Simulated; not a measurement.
One change: `C=C(Cl)[SeH]` becomes `C=[C](Cl)[AlH][CH3]`.

PBE0-D4/def2-TZVP geometries, multiplicity 1. Each molecule was computed in one conformer, which needn't be the lowest.

Scalar relativity is left out up to krypton.

```tsv
property	`C=C(Cl)[SeH]`
size of the dipole moment (PBE/def2-TZVPP) / D	0.65
HOMO energy (ωB97M-V/def2-TZVPP) / eV	-8.96
LUMO energy (B3LYP/def2-TZVPP) / eV	-0.91
HOMO–LUMO gap (B3LYP/def2-TZVPP) / eV	5.69
LUMO energy (PBE0/def2-TZVPP) / eV	-0.69
HOMO energy (B3LYP/def2-TZVPP) / eV	-6.61
```

Problem. What does the change do to each property? (Best estimate.)

Solution. Computed: 
```tsv
property	`C=[C](Cl)[AlH][CH3]`	shift
size of the dipole moment (PBE/def2-TZVPP) / D	2.10	1.45
HOMO energy (ωB97M-V/def2-TZVPP) / eV	-9.65	-0.69
LUMO energy (B3LYP/def2-TZVPP) / eV	-1.84	-0.93
HOMO–LUMO gap (B3LYP/def2-TZVPP) / eV	5.39	-0.30
LUMO energy (PBE0/def2-TZVPP) / eV	-1.63	-0.94
HOMO energy (B3LYP/def2-TZVPP) / eV	-7.23	-0.62
```

With PBE0 the HOMO falls by 0.64 eV and the LUMO falls by 0.94 eV, so the gap narrows by about 0.30 eV. PBE moves the HOMO by -0.59 eV and ωB97M-V by -0.69 eV. Dipoles are sizes alone; their direction can turn.

B3LYP here is the variant with VWN-RPA as its local correlation; programs differ in this.

Spin–orbit coupling is left out; it splits and shifts lone-pair levels of the heavy atoms by tenths of an eV.

Positive LUMOs are unbound, so they and the gaps depend on the basis.

Wall times of runs on species here (7 to 11 atoms): PBE0-D4/def2-TZVPP single point (2 runs), 3.3 to 4.2 s each on 2 to 4 threads; B97M-V/def2-TZVPP single point, 13 s on 2 threads; PBE0-D4/def2-TZVP relaxation (2 runs), 30 to 38 s each on 2 to 4 threads; PBE0-D4/def2-TZVP vibrational analysis, 2.5 min on 2 threads. The processor was Arm Neoverse V1. The hosts were shared, so the times are rough. The program was a development build.
